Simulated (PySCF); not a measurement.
C4H4FO2S (charge -1).
Atom-mapped SMILES: `[CH:1]#[C:2][C@@:3]([CH3:4])([F:5])[S@:6](=[O:7])[O-:8]` (hydrogens: H9 on C1; H10, H11, H12 on C4)

A PySCF run (density fitting, gas phase, GFN2-xTB geometry) gave HOMO -0.14 eV, LUMO 2.28 eV and E = -802.988 Eh.

Question: Which of these levels was it?
A. B97-D/aug-pcSseg-1
B. KT2/pcSseg-0
C. B3LYP/pcSseg-1

Answer: A. It is B97-D/aug-pcSseg-1. All candidates on this geometry:

```tsv
level and settings	kind	basis functions	SCF cycles	E (Eh)	HOMO (eV)	LUMO (eV)
B97-D/aug-pcSseg-1, grid level 3, start guess sap	GGA	251	23	-802.9883	-0.14	2.28
KT2/pcSseg-0, grid level 3, fitting basis def2-universal-jkfit	GGA	84	16	-811.0446	0.58	3.59
B3LYP/pcSseg-1, energy threshold 1e-08 Eh	global hybrid	163	12	-803.2152	-0.73	4.05
```

The nearest other candidate, by the summed differences of HOMO and LUMO, is KT2/pcSseg-0: its HOMO differs by +0.72 eV and its LUMO by +1.31 eV. B97-D ran without the empirical dispersion term, which would shift the total energy alone. KT2 was designed for NMR shieldings or shifts; total energies of different functionals aren't comparable. The HOMO energy is positive at KT2/pcSseg-0; such an orbital is held in place by the finite basis.

Shape of the structure used: `[CH:1]#[C:2][C@@:3]([CH3:4])([F:5])[S@:6](=[O:7])[O-:8]`: C2–C3–S6–O7 168°.

Run times: 3 timed runs behind this (inputs of 12 atoms) took 15 to 88 s of wall time each, on one thread of Arm Neoverse V1. Among them: TDDFT B3LYP/pcSseg-1, 19 s; B97-D/aug-pcSseg-1 indirect spin-spin coupling, 88 s. This isn't a like-for-like benchmark. The hosts were shared, so the times are rough.
